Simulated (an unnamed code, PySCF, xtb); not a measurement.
Gas-phase reaction 2 R1 + R2 + R3 + 2 R4 → 5 P1 + P2, each structure at its B3LYP-D3(BJ)/def2-SVP stationary point, reached from a drawn start (curvature not checked).
R1: CH4 (SMILES C), charge 0, multiplicity 1.
P1: H2 (SMILES [H][H]), charge 0, multiplicity 1.
R2: HCl (SMILES Cl), charge 0, multiplicity 1.
R3, NH3 (SMILES N) (charge 0, multiplicity 1, Z-matrix in Å and degrees):
```
N
H 1 1.0226
H 1 1.0226 2 105.12
H 1 1.0226 2 105.11 3 -110.65
```
R4: SiH4 (SMILES [SiH4]), charge 0, multiplicity 1.
P2: C2H10ClNSi2 (SMILES C[Si](C)(Cl)N[SiH3]), charge 0, multiplicity 1.

| level | reaction energy (kJ/mol) | minus MP2/CBS(cc-pV(T+d)Z, cc-pV(Q+d)Z) + ΔCCSD(T)/cc-pV(T+d)Z |
|---|---|---|
| GFN1-xTB | 199.8 | 315.0 |
| GFN2-xTB | 129.1 | 244.4 |
| PBE-D3(BJ)/def2-TZVPP | -105.6 | 9.7 |
| PBE-D4/def2-TZVPP | -109.7 | 5.6 |
| BLYP-D4/def2-TZVPP | -115.2 | 0.1 |
| B3LYP-D3(BJ)/def2-TZVPP | -104.6 | 10.7 |
| B3LYP-D4/def2-TZVPP | -105.1 | 10.2 |
| PBE0-D3(BJ)/def2-TZVPP | -100.6 | 14.7 |
| PBE0-D4/def2-TZVPP | -101.9 | 13.4 |
| M06-2X/def2-TZVPP | -140.4 | -25.1 |
| wB97X-V/def2-TZVPP | -100.8 | 14.5 |
| MP2/cc-pV(T+d)Z | -137.0 | -21.7 |
| MP2/cc-pV(Q+d)Z | -144.3 | -29.1 |
| MP2/CBS(cc-pV(T+d)Z, cc-pV(Q+d)Z) | -150.2 | -34.9 |
| SCS-MP2/cc-pV(T+d)Z | -108.5 | 6.8 |
| SCS-MP2/cc-pV(Q+d)Z | -115.4 | -0.1 |
| CCSD/cc-pV(T+d)Z | -84.5 | 30.8 |
| CCSD(T)/cc-pV(D+d)Z | -41.4 | 73.8 |
| CCSD(T)/cc-pV(T+d)Z | -102.1 | 13.2 |
| MP2/CBS(cc-pV(T+d)Z, cc-pV(Q+d)Z) + ΔCCSD(T)/cc-pV(T+d)Z | -115.3 | 0.0 |

 The comparison column counts from a level with limits of its own.

P less R. No zero-point or thermal terms. One arrangement of each flexible species, with no search for the lowest.

Cores are frozen in the correlated methods. CBS(a, b) extrapolates the correlation energy as X⁻³ and adds the Hartree–Fock energy of set b.

Programs: unnamed code; PySCF for M06-2X and the D3/D4 terms; xtb for the GFN methods. All values are computed, each at the level named.
